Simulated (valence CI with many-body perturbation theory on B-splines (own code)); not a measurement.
Fm18+: one-electron terms

Level of theory: valence CI with perturbative core correlation (CI+MBPT): four valence electrons over a frozen Dirac-Fock core [Xe] 4f14 5d10, a basis of 7 s, 7 p, 7 d, 7 f, 4 g, 2 h functions for each j, with the one-electron correlation potential Σ1 (screened to all orders), the two-electron term Σ2, the three-electron term Σ3, Breit, model QED; selected single and double excitations, second order for the rest, scaled by the run's own slope (own B-spline code, finite nucleus).

No measured spectrum was set against this ion. As an estimate, terms of the open shell hold to a few per cent of their energy, and close levels can change places; configurations with another count of f electrons can be misplaced by thousands of cm⁻¹.

These are the spectroscopic orbitals of the CI (the correlating ones are not listed), shaped by the core and the other valence electrons. h is the expectation value of the core's Dirac-Fock operator, without the valence repulsion; Σ1 is computed up to l = 3 at one energy for each symmetry, that of its lowest orbital but kept below the first core excitation, so for empty shells it is not the orbital's own correlation shift; Breit and QED include the response of the core.

```tsv
Orbital	h (hartree)	Σ1 (cm⁻¹)	Breit (cm⁻¹)	QED (cm⁻¹)	⟨r⟩ (bohr)
6s1/2	-16.642	-23914	2871	2682	1.056
7s1/2	-10.247	-7438	1345	1220	1.721
8s1/2	-6.9862	-3445	711	652	2.548
6p1/2	-15.38	-23690	4519	340	1.101
7p1/2	-9.6042	-7240	2017	149	1.809
8p1/2	-6.6202	-3490	1102	83.5	2.656
6p3/2	-14.09	-20401	1844	411	1.210
7p3/2	-8.977	-6666	869	191	1.941
8p3/2	-6.2615	-3297	591	110	2.813
6d3/2	-12.18	-14693	1178	-130	1.337
7d3/2	-7.9811	-5754	619	-65.4	2.113
8d3/2	-5.669	-3027	368	-38.4	3.041
6d5/2	-11.955	-13503	652	-43.7	1.366
7d5/2	-7.8649	-5426	350	-21.5	2.146
8d5/2	-5.5999	-2883	219	-12.5	3.081
5f5/2	-16.07	-22022	-64.1	-409	0.8138
6f5/2	-9.6806	-8390	97.5	-132	1.573
5f7/2	-15.946	-20967	-771	-309	0.8239
6f7/2	-9.6232	-8275	-155	-96.0	1.585
5g7/2	-10.776		-592	-98.5	1.087
5g9/2	-10.775		-724	-87.5	1.088
```

Among the shells of the start configuration 5f2 6s2, Σ1 is largest in size for 6s1/2, where it is 0.65 % of h.

Lowest root of each symmetry, sizes in configuration state functions:

```
 J  Parity  Roots  Reference  Variational  Second order  Change by selected CI (cm⁻¹)  Change by second order (cm⁻¹)
 0    even      6         54        11645        108180                         -9599                             -9
 1    even      8        122        30182        336400                         -9055                            -23
 2    even     18        192        31994        579102                         -8005                            -48
 3    even     14        193        31998        671984                         -7769                            -99
 4    even     18        190        31983        731190                         -7535                            -68
 5    even     12        140        30904        569281                         -7447                            -90
 6    even     10        100        31005        378195                         -7707                            -37
 7    even      6         53        22537        335667                         -5223                             -7
 8    even      5         30        16398        268086                         -5489                             -8
 9    even      2          9         8821        181135                         -5486                            -11
10    even      2          3         5664        109292                         -5754                             -8
 0     odd      6         27        13850        116693                         -7838                             -7
 1     odd     16         78        31999        318657                         -6750                            -10
 2     odd     23        113        32000        510220                         -7130                            -33
 3     odd     25        125        31985        611659                         -7024                            -71
 4     odd     24        117        31998        600919                         -5346                            -59
 5     odd     20         96        32000        532950                         -5952                            -45
 6     odd     14         69        31991        448607                         -5485                            -26
 7     odd      9         44        31990        390969                         -5617                            -10
 8     odd      5         25        21173        215049                         -5955                             -9
 9     odd      1         12         8342        122513                         -7403                            -15
```

Cost: the run behind this took 7.6 min on one thread of Intel Xeon at 2.3 GHz. The host was shared, so the time is rough.
